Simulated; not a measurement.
Born–Oppenheimer molecular dynamics of BF$_{3}$H$_{2}$ (6 atoms, charge 0, multiplicity 1). It starts at the highest image of a converged band. Of that band: Neighbouring images differ by up to 1.5 eV, so the band resolves the path poorly. A vibrational analysis at the climbing image gives one clearly imaginary mode, 1230i cm⁻¹: a first-order saddle point.

Level of theory: RKS B3LYP/def2-SVP.

| Item | Value |
| --- | --- |
| ensemble | NVE (velocity Verlet) |
| time step | 0.5 fs |
| steps asked | 200 |
| starting velocities drawn for | 300 K |
| seed | 4998 |

Frames 5 fs apart, positions in Å, forces in eV/Å.

Velocities at 15.0 fs (Å/ps):

```
B 0.73 2.19 6.12
H -23.31 -6.56 -2.63
F 3.50 -0.52 -1.75
F -2.15 -1.23 -0.09
F -1.12 -0.20 -1.75
H 11.26 19.94 4.65
```

```xyz
6
Properties=species:S:1:pos:R:3:forces:R:3 time_fs=15.0 energy_less_start_eV=0.046 T=211
B 0.065 -0.209 0.024 -0.99 -0.25 0.09
H -0.008 0.332 1.274 0.12 -0.32 0.04
F 1.270 -0.041 -0.495 -0.08 0.16 -0.31
F -1.083 -0.003 -0.647 0.87 0.23 0.09
F -0.051 -1.653 0.659 0.27 -0.12 0.27
H -0.001 -0.757 1.413 -0.20 0.30 -0.19
6
Properties=species:S:1:pos:R:3:forces:R:3 time_fs=20.0 energy_less_start_eV=0.059 T=187
B 0.059 -0.207 0.048 -0.40 -2.13 -1.61
H -0.093 0.296 1.295 0.37 0.66 0.52
F 1.284 -0.042 -0.504 -1.26 0.37 0.65
F -1.087 -0.007 -0.645 1.17 0.53 0.51
F -0.054 -1.653 0.651 0.46 0.32 -0.29
H 0.020 -0.622 1.417 -0.35 0.26 0.23
6
Properties=species:S:1:pos:R:3:forces:R:3 time_fs=25.0 energy_less_start_eV=-0.352 T=981
B 0.044 -0.253 0.041 0.70 -3.72 -1.43
H -0.099 0.397 1.415 0.18 0.57 0.06
F 1.283 -0.039 -0.505 -1.82 0.43 1.11
F -1.078 -0.004 -0.638 0.68 0.81 0.51
F -0.052 -1.649 0.640 0.39 1.32 -0.96
H -0.033 -0.422 1.478 -0.13 0.58 0.72
6
Properties=species:S:1:pos:R:3:forces:R:3 time_fs=30.0 energy_less_start_eV=-1.403 T=3013
B 0.043 -0.377 0.001 0.79 -2.92 -1.36
H -0.061 0.641 1.561 0.04 0.64 -0.01
F 1.260 -0.030 -0.492 -1.44 0.13 1.06
F -1.059 0.008 -0.625 0.33 0.60 0.50
F -0.045 -1.629 0.617 0.30 1.54 -0.68
H -0.116 -0.102 1.694 -0.02 0.02 0.50
6
Properties=species:S:1:pos:R:3:forces:R:3 time_fs=35.0 energy_less_start_eV=-1.825 T=3828
B 0.058 -0.553 -0.074 -0.10 4.29 -3.67
H -0.015 0.974 1.716 -0.11 -0.37 0.24
F 1.220 -0.021 -0.466 -0.37 -0.48 0.57
F -1.035 0.027 -0.604 0.57 -0.47 0.56
F -0.034 -1.596 0.588 -0.11 -3.48 2.33
H -0.203 0.287 2.017 0.12 0.51 -0.03
6
Properties=species:S:1:pos:R:3:forces:R:3 time_fs=40.0 energy_less_start_eV=-1.749 T=3682
B 0.070 -0.649 -0.220 -1.22 4.04 -0.54
H 0.022 1.278 1.900 -0.07 -0.12 0.13
F 1.176 -0.016 -0.434 1.77 -0.11 -0.63
F -1.006 0.041 -0.578 -0.43 -0.72 -0.52
F -0.025 -1.600 0.586 -0.13 -3.23 1.65
H -0.278 0.746 2.362 0.08 0.13 -0.10
6
Properties=species:S:1:pos:R:3:forces:R:3 time_fs=45.0 energy_less_start_eV=-1.220 T=2660
B 0.059 -0.663 -0.374 -0.33 -0.98 5.47
H 0.041 1.561 2.117 0.08 0.07 -0.13
F 1.153 -0.012 -0.410 2.86 0.32 -1.37
F -0.983 0.047 -0.559 -2.58 0.30 -1.67
F -0.017 -1.643 0.600 0.04 0.37 -2.42
H -0.334 1.231 2.684 -0.08 -0.08 0.11
6
Properties=species:S:1:pos:R:3:forces:R:3 time_fs=50.0 energy_less_start_eV=-1.008 T=2251
B 0.042 -0.686 -0.415 1.17 -0.28 6.22
H 0.050 1.832 2.349 -0.28 -0.07 0.41
F 1.164 -0.007 -0.402 1.19 -0.65 -1.42
F -0.991 0.055 -0.560 -2.25 -0.04 -1.62
F -0.008 -1.684 0.588 -0.11 0.98 -3.17
H -0.378 1.727 2.988 0.28 0.07 -0.42
6
Properties=species:S:1:pos:R:3:forces:R:3 time_fs=55.0 energy_less_start_eV=-1.552 T=3300
B 0.046 -0.712 -0.326 0.25 3.20 2.68
H 0.030 2.092 2.625 -0.06 0.02 0.08
F 1.190 -0.009 -0.411 -0.31 -1.36 -0.77
F -1.024 0.061 -0.580 0.28 -1.65 -0.56
F -0.001 -1.715 0.539 -0.21 -0.19 -1.35
H -0.391 2.233 3.246 0.06 -0.02 -0.09
6
Properties=species:S:1:pos:R:3:forces:R:3 time_fs=60.0 energy_less_start_eV=-1.813 T=3806
B 0.056 -0.667 -0.180 -0.61 4.70 -1.99
H -0.009 2.365 2.927 0.06 -0.05 -0.09
F 1.213 -0.027 -0.430 -0.81 -1.03 0.28
F -1.055 0.049 -0.606 1.70 -1.89 0.88
F 0.003 -1.749 0.473 -0.28 -1.78 0.83
H -0.386 2.726 3.476 -0.06 0.05 0.08
6
Properties=species:S:1:pos:R:3:forces:R:3 time_fs=65.0 energy_less_start_eV=-1.736 T=3656
B 0.052 -0.537 -0.069 -0.89 -1.57 -2.58
H -0.060 2.647 3.248 -0.20 0.38 0.29
F 1.227 -0.057 -0.446 -0.46 0.23 0.88
F -1.067 0.013 -0.623 1.49 -0.54 1.57
F 0.004 -1.799 0.413 -0.15 1.88 0.13
H -0.367 3.210 3.686 0.20 -0.38 -0.29
6
Properties=species:S:1:pos:R:3:forces:R:3 time_fs=70.0 energy_less_start_eV=-1.098 T=2425
B 0.034 -0.435 -0.015 0.62 -5.71 -2.74
H -0.133 2.968 3.601 0.00 0.02 0.01
F 1.234 -0.085 -0.451 -0.51 1.07 1.17
F -1.060 -0.029 -0.620 0.07 0.98 1.16
F 0.003 -1.827 0.357 -0.18 3.66 0.41
H -0.328 3.655 3.865 0.00 -0.02 -0.01
```

Of the whole run (100 fs, mean temperature of the second half 3108 K): The conserved energy stayed within 0.22 meV per atom of its start (net change 0.034 meV per atom), so the integration is sound. The kinetic energy rose, since the run started high on the potential surface and went downhill. It ends in pieces (BF3 + H2), so much of that is their flight and rotation, not heat. A run of 0.1 ps of so small a system gives no equilibrium averages. The orbitals stay closed-shell, which can raise the energy where a bond breaks towards radicals; this wasn't checked here.

The run took 5.4 min on 1 thread of Arm Neoverse V1 (shared host), peak memory 0.1 GiB.
